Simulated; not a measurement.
All-electron atom: Tc III in [Kr] 4d5. Method: Dirac Kohn-Sham, LDA (Slater exchange, Perdew-Wang correlation), spin-unpolarised, spherical densities, point nucleus; open shells fill j = l - 1/2 first; computed with a radial shooting solver on a logarithmic mesh with Libxc functionals.

Normalised radial functions P(r) = r R(r) (large component), r in bohr:

| r | 4s1/2 |
|---|---|
| 0.001172 | 0.0427 |
| 0.001763 | 0.0613 |
| 0.002629 | 0.0861 |
| 0.003954 | 0.1193 |
| 0.005899 | 0.1591 |
| 0.008871 | 0.2024 |
| 0.01323 | 0.2354 |
| 0.0199 | 0.2340 |
| 0.02969 | 0.1615 |
| 0.04464 | -0.0155 |
| 0.0666 | -0.2571 |
| 0.1002 | -0.4014 |
| 0.1494 | -0.1922 |
| 0.2247 | 0.3585 |
| 0.3352 | 0.6076 |
| 0.5041 | -0.0352 |
| 0.752 | -0.9500 |
| 1.131 | -1.0380 |
| 1.687 | -0.4698 |
| 2.537 | -0.0856 |
| 3.785 | -0.0052 |
| 5.692 | -0.0001 |

4s1/2: eigenvalue -89.562 eV, 3 radial nodes at r = 0.0434, 0.175, 0.497 bohr, <r> = 1.06 bohr, 90 % of the charge inside 1.54 bohr.

Time and hardware: the run behind this took 0.15 s on one thread (processor not recorded).
